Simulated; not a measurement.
Reactions of `[CH3][Cd][Cl]`.

Program: an electronic-structure code. Geometries: PBE0-D4/def2-TZVP. ΔE: electronic, gas phase. CCSD(T)/CBS adds triple-zeta CCSD(T) − MP2 to the extrapolated MP2 energy (def2 sets, frozen cores). This one scheme is used for every species. DFT in def2-TZVPP. def2 core potentials past Kr. For Br, Cd, Ga, Ge outer-core shells are correlated without core-valence functions, which leaves a few kJ/mol of doubt a bond. Scalar relativity is left out up to krypton. Each species was taken in one conformer, which may not be the lowest.

| reaction | MP2/CBS(def2) (eV) | HF/CBS(def2) (eV) | PBE-D4 (eV) | r2SCAN-D4 (eV) | CCSD(T)/CBS(def2) (eV) |
| --- | --- | --- | --- | --- | --- |
| `[CH3][Cd][Cl]` + `[NH2][Zn][Br]` → `[Cl][Cd][Br]` + `[CH3][Zn][NH2]` | 0.20 | 0.13 | 0.16 | 0.16 | 0.17 |
| `[CH3][Cd][Cl]` + `[BH2][GeH2][Cl]` → `[Cl][Cd][Cl]` + `[BH2][GeH2][CH3]` | -0.29 | -0.56 | -0.23 | -0.29 | -0.38 |
| `[CH3][Cd][Cl]` + `COB(O)F` → `[CH3][Cd][F]` + `COB(O)Cl` | 1.38 | 1.72 | 1.23 | 1.35 | 1.40 |
| `[CH3][Cd][Cl]` + `C[CH](C)[GaH2]` → `[CH3][Cd][CH](C)C` + `[Cl][GaH2]` | 0.23 | 0.43 | 0.17 | 0.20 | 0.29 |

Largest T1 diagnostic: 0.014, for `[CH3][Cd][F]`.

Wall times of runs on species here: PBE0-D4/def2-TZVP vibrational analysis (12 runs), 6 s to 2.7 min each. They ran on 2 to 4 threads of various AMD EPYC, Arm Neoverse and Intel Xeon processors (where recorded), plus one NVIDIA H100 GPU for one of the runs. Some shared hosts and GPUs; development build.
